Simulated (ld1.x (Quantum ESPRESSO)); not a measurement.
## Pseudopotential generation for hafnium (Hf): RRKJ, PBE, scalar-relativistic.

ld1.x (Quantum ESPRESSO) 7.5 input, shortened:

```
&input
   title='Hf', zed=72., rel=1, dft='PBE', iswitch=3,
   config='[Xe] 4f14 5d2 6s1 6p0'
 /
 &inputp
   pseudotype=2, tm=.false., rho0=0.01, lloc=2,
   nlcc=.true., rcore=0.65
 /
3
6S  1  0   1.00   0.00  2.50  2.50  0.0
5P  2  1   6.00   0.00  1.25  1.25  0.0
5D  3  2   2.00   0.00  1.80  1.80  0.0
 &test
   configts(1)='5p6 5d2 6s1 6p0'
 /
```

All-electron outer shells of the reference configuration (PBE, scalar-relativistic, ld1.x):

| shell | level (eV) | outermost node (bohr) | outermost maximum (bohr) |
| --- | --- | --- | --- |
| 5p | -42.51 | 0.60 | 1.16 |
| 4f | -23.76 | – | 0.45 |
| 6s | -10.97 | 1.36 | 2.78 |
| 5d | -9.21 | 0.67 | 1.67 |
| 6p | -6.36 | 1.64 | 3.62 |

Task: Does this generation succeed?

Result: No. ld1.x (Quantum ESPRESSO) 7.5 stopped with "compute_chi: n is too large": the Bessel-function wave could not be built (negative determinant in compute_phi), and the routine for χ then failed on it.

Run time: the calculation behind this lasted 0.22 s of wall time on one thread (processor not recorded).
